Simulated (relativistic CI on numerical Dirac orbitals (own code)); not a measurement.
## Inner-shell lines of Ra58+

These numbers are calculated, not measured: Dirac-Coulomb-Breit CI, KLI orbitals optimised for each configuration, a model potential for QED, unscaled Slater integrals (own radial code, finite nucleus).

CI space (outside the closed core [Ne] 3s2 3d10): 3p6.4s2, 3p5.4s2.4d, 3p5.4s2.5s, 3p5.4s2.5d, 3p5.4s.4p.5d, 3p6.4s.4p, 3p5.4s.4p.5s. Levels of other configurations are missing.

The table holds the strongest lines. The upper levels have an inner-shell vacancy. Auger decay, open to those above the ionisation limit, is not computed, and radiative decays to configurations outside the model are missing too. Absolute energies can be off by a few tenths of a per cent, so close lines can change order. LS names give the leading component, which can be well under half, for lower levels too. Brackets number the levels in order of energy.

```csv
E (eV),Upper,Lower,A (s⁻¹),gA (s⁻¹)
3673.7,3p5.4s2.4d 1P°_1 [12],3p6.4s2 1S_0 [1],2.67e+14,8.01e+14
4357.1,3p5.4s2.4d 3D°_1 [15],3p6.4s2 1S_0 [1],1.15e+14,3.45e+14
4626.8,3p5.4s.4p.5s 3D_2 [23],3p6.4s.4p 3P°_1 [3],1.40e+13,6.98e+13
4631.0,3p5.4s.4p.5s 3D_3 [38],3p6.4s.4p 3P°_2 [4],1.97e+13,1.38e+14
4936.0,3p5.4s.4p.5d 3D_1 [69],3p6.4s.4p 3P°_1 [3],9.37e+13,2.81e+14
4936.0,3p5.4s.4p.5d 3P_0 [70],3p6.4s.4p 3P°_1 [3],1.35e+14,1.35e+14
4936.1,3p5.4s.4p.5d 3P_2 [72],3p6.4s.4p 3P°_1 [3],5.59e+13,2.80e+14
4936.4,3p5.4s.4p.5d 3D_1 [66],3p6.4s.4p 3P°_0 [2],1.33e+14,3.99e+14
4936.7,3p5.4s.4p.5d 3D_3 [98],3p6.4s.4p 3P°_2 [4],1.82e+13,1.28e+14
4937.2,3p5.4s.4p.5d 3D_2 [99],3p6.4s.4p 3P°_2 [4],1.88e+13,9.40e+13
4937.9,3p5.4s.4p.5d 3P_1 [76],3p6.4s.4p 3P°_1 [3],4.33e+13,1.30e+14
4938.2,3p5.4s.4p.5d 3D_2 [77],3p6.4s.4p 3P°_1 [3],7.60e+13,3.80e+14
4938.7,3p5.4s.4p.5d 3P_2 [102],3p6.4s.4p 3P°_2 [4],6.53e+13,3.26e+14
4938.9,3p5.4s2.5d 1P°_1 [34],3p6.4s2 1S_0 [1],1.42e+14,4.26e+14
4940.3,3p5.4s.4p.5d 1D_2 [124],3p6.4s.4p 1P°_1 [5],7.35e+13,3.67e+14
4940.4,3p5.4s.4p.5d 3P_1 [105],3p6.4s.4p 3P°_2 [4],1.28e+14,3.83e+14
4940.6,3p5.4s.4p.5d 3D_3 [106],3p6.4s.4p 3P°_2 [4],6.10e+13,4.27e+14
4940.8,3p5.4s.4p.5d 1P_1 [126],3p6.4s.4p 1P°_1 [5],1.37e+14,4.11e+14
4941.2,3p5.4s.4p.5d 3P_2 [107],3p6.4s.4p 3P°_2 [4],3.81e+13,1.90e+14
4942.7,3p5.4s.4p.5d 1S_0 [127],3p6.4s.4p 1P°_1 [5],1.45e+14,1.45e+14
4945.6,3p5.4s.4p.5d 3D_3 [114],3p6.4s.4p 3P°_2 [4],3.60e+13,2.52e+14
4946.5,3p5.4s.4p.5d 3P_2 [131],3p6.4s.4p 1P°_1 [5],2.18e+13,1.09e+14
4950.8,3p5.4s.4p.5d 3D_3 [118],3p6.4s.4p 3P°_2 [4],1.25e+13,8.75e+13
4956.7,3p5.4s.4p.5d 1D_2 [133],3p6.4s.4p 1P°_1 [5],2.90e+13,1.45e+14
5646.3,3p5.4s.4p.5d 3F_2 [157],3p6.4s.4p 3P°_1 [3],3.81e+13,1.90e+14
5647.5,3p5.4s.4p.5d 3D_1 [158],3p6.4s.4p 3P°_1 [3],5.60e+13,1.68e+14
5647.6,3p5.4s.4p.5d 5F_2 [170],3p6.4s.4p 3P°_2 [4],2.06e+13,1.03e+14
5648.0,3p5.4s.4p.5d 3D_1 [155],3p6.4s.4p 3P°_0 [2],5.62e+13,1.68e+14
5649.4,3p5.4s.4p.5d 3D_1 [179],3p6.4s.4p 1P°_1 [5],4.15e+13,1.24e+14
5649.7,3p5.4s2.5d 3D°_1 [143],3p6.4s2 1S_0 [1],6.88e+13,2.07e+14
5651.8,3p5.4s.4p.5d 3D_2 [174],3p6.4s.4p 3P°_2 [4],4.67e+13,2.33e+14
5651.9,3p5.4s.4p.5d 3D_3 [175],3p6.4s.4p 3P°_2 [4],6.66e+13,4.66e+14
5652.5,3p5.4s.4p.5d 3F_2 [184],3p6.4s.4p 1P°_1 [5],5.56e+13,2.78e+14
5654.1,3p5.4s.4p.5d 3P_1 [177],3p6.4s.4p 3P°_2 [4],5.66e+13,1.70e+14
5663.3,3p5.4s.4p.5d 3D_2 [163],3p6.4s.4p 3P°_1 [3],2.63e+13,1.31e+14
```

Timing: the run behind this took 0.56 s on one thread (processor not recorded).
